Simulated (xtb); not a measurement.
Species: C2H3BN, SMILES `[C-]#[N+][B-]C` (charge -1, multiplicity 1).

Question: Give a relaxed geometry from GFN2-xTB in xtb 6.7.1.

Answer: This is not unique; one that fits is the end point of this relaxation (other conformers can exist; outside a Z-matrix the atoms follow the SMILES, hydrogens last).
Cartesian coordinates (Å) in one orientation:
```xyz
7

C      2.758    -0.124    -0.230
N      1.574    -0.328    -0.082
B      0.327    -0.903     0.145
C     -0.928     0.127     0.060
H     -1.923    -0.325     0.224
H     -0.977     0.622    -0.923
H     -0.832     0.930     0.807
```
